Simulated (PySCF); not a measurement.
Isomers of C2H9FOSi2, one GFN2-xTB conformer each. Single-point energies are computed at PBE0/pcSseg-1 (PySCF, gas phase, no added dispersion term), electronic only.

| SMILES | GFN2-xTB relative energy (kcal/mol) |
| --- | --- |
| CO[C@@H](F)[SiH2][SiH3] | 117.4 |
| C[SiH2]O[SiH2]CF | 44.5 |
| C[SiH2]O[Si@@H](C)F | 0.0 |
| CCO[Si@H](F)[SiH3] | 37.9 |

Conformers: `[CH3:1][O:2][C@@H:3]([F:4])[SiH2:5][SiH3:6]` with C1–O2–C3–F4 66°, O2–C3–Si5–Si6 -46°; `[CH3:1][SiH2:2][O:3][SiH2:4][CH2:5][F:6]` with C1–Si2–O3–Si4 59°, Si2–O3–Si4–C5 -162°, O3–Si4–C5–F6 180°; `[CH3:1][SiH2:2][O:3][Si@@H:4]([CH3:5])[F:6]` with C1–Si2–O3–Si4 26°, Si2–O3–Si4–C5 -134°; `[CH3:1][CH2:2][O:3][Si@H:4]([F:5])[SiH3:6]` with C1–C2–O3–Si4 -173°, C2–O3–Si4–F5 -53°.

Problem. What does PBE0/pcSseg-1 give for the same structures?

Solution. 
```csv
SMILES,PBE0/pcSseg-1 E (Eh),PBE0/pcSseg-1 (kcal/mol),GFN2-xTB (kcal/mol),point group
C[SiH2]O[Si@@H](C)F,-835.28214,0.0,0.0,C1
CCO[Si@H](F)[SiH3],-835.19651,53.7,37.9,C1
C[SiH2]O[SiH2]CF,-835.18333,62.0,44.5,C1
CO[C@@H](F)[SiH2][SiH3],-835.08276,125.1,117.4,C1
```

Both levels put the same isomer lowest; measured from each level's own lowest isomer, the values differ by up to 17.5 kcal/mol (C[SiH2]O[SiH2]CF: 44.5 against 62.0). As drawn, the lowest has an Si–O bond and an Si–F bond, which the highest lacks; the highest has an Si–Si bond, which the lowest lacks.

Problem. Which frontier levels, dipoles and rotational constants go with these structures?

Solution. 
```tsv
SMILES	HOMO (eV, PBE0/pcSseg-1)	LUMO (eV)	dipole (D)	A, B, C (MHz)
C[SiH2]O[Si@@H](C)F	-8.46	0.85	1.03	3879, 1266, 1086
CCO[Si@H](F)[SiH3]	-8.29	-0.22	1.67	3394, 1225, 969.4
C[SiH2]O[SiH2]CF	-8.17	0.19	2.35	6359, 815.5, 802.0
CO[C@@H](F)[SiH2][SiH3]	-8.17	0.01	1.66	3120, 1346, 1182
```

Time and hardware: 4 timed runs behind this (PBE0/pcSseg-1 NMR shielding; inputs of 15 atoms) took 17 to 34 s of wall time each, on one thread of Arm Neoverse N1 or Arm Neoverse V2 (where recorded). Some hosts were shared with other jobs, which can slow a run.
